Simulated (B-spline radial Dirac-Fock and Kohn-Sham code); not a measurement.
# Elastic and transport cross sections of uranium for electrons

Model: relativistic (Dirac) partial waves in the static field of the Dirac-Fock atom with Furness-McCarthy exchange, without polarisation or absorption potentials. Program: an atomic code on a B-spline grid. σ_tr1 and σ_tr2 weight the cross section with 1 − P₁ and 1 − P₂ of cos θ; "backward" is the share scattered beyond 90°.

```
energy (eV)  σ (a₀²)  σ_tr1 (a₀²)  σ_tr2 (a₀²)  σ/σ_tr1  backward (%)
       5710     6.32        0.419        0.536     15.1           2.3
       5910     6.20        0.401        0.518     15.5           2.2
       6090     6.10        0.385        0.502     15.8           2.1
       6680     5.79        0.341        0.456     17.0           1.9
       6850     5.71        0.330        0.444     17.3           1.9
       7650     5.36        0.284        0.395     18.9           1.7
       7770     5.31        0.278        0.389     19.1           1.7
      10000     4.59        0.197        0.293     23.3           1.3
      10300     4.51        0.189        0.284     23.9           1.3
      11200     4.30        0.168        0.257     25.5           1.2
      12000     4.12        0.153        0.237     27.0           1.1
      13100     3.91        0.135        0.214     29.0           1.0
      14700     3.65        0.115        0.186     31.9          0.89
      15700     3.51        0.104        0.172     33.7          0.84
      18200     3.21       0.0843        0.143     38.1          0.72
      18500     3.18       0.0823        0.140     38.6          0.71
      19100     3.12       0.0786        0.134     39.7          0.69
      20000     3.03       0.0736        0.127     41.2          0.66
      30000     2.36       0.0407       0.0747     58.1          0.43
      33600     2.20       0.0344       0.0642     64.0          0.38
      50000     1.72       0.0191       0.0375     90.3          0.25
      50600        ?            ?            ?        ?             ?
      75600     1.34       0.0103       0.0212      130          0.15
      92500     1.19      0.00761       0.0160      156          0.12
     100000     1.13      0.00678       0.0143      167          0.11
     116000     1.04      0.00543       0.0117      192         0.093
     200000    0.779      0.00242      0.00545      322         0.047
     300000    0.650      0.00133      0.00309      488         0.027
```

Q: Fill in the row for 50.6 keV.

A: σ = 1.71 a₀², σ_tr1 = 0.0187 a₀², σ_tr2 = 0.0369 a₀², σ/σ_tr1 = 91.2, backward 0.24 %. The ratio σ/σ_tr1 is roughly the number of elastic collisions that randomise the direction.

Values without a named source are computed, but for edge energies of neutral atoms, which are taken from tables.
